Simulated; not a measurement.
The gradient vanishes at this geometry of SiCl3(OH).

```xyz
6

Si     0.0000     0.1744    -0.2514
Cl     1.6538     0.3057    -1.4339
Cl     0.0000     1.7151     1.0998
Cl    -1.6538     0.3057    -1.4339
O      0.0000    -1.2472     0.5291
H      0.0000    -1.2535     1.4904
```
Charge 0, spin multiplicity 1.

### Question
Minimum or saddle, according to B3LYP (VWN5)/def2-TZVP, restricted?

### Answer
First-order saddle, 162i cm⁻¹. Modes (cm⁻¹): 162i, 163, 167, 234, 267, 277 (the lowest ones). The lowest imaginary mode moves mainly H6. Stepping along it and relaxing lowers the energy by 0.36 kcal/mol: the bonds are kept, in a shape that is tetrahedral (that point against this one: another conformation, Cl–Si–O–H torsions 60/180° against 0/120°), and the point group is then Cs (minimum).
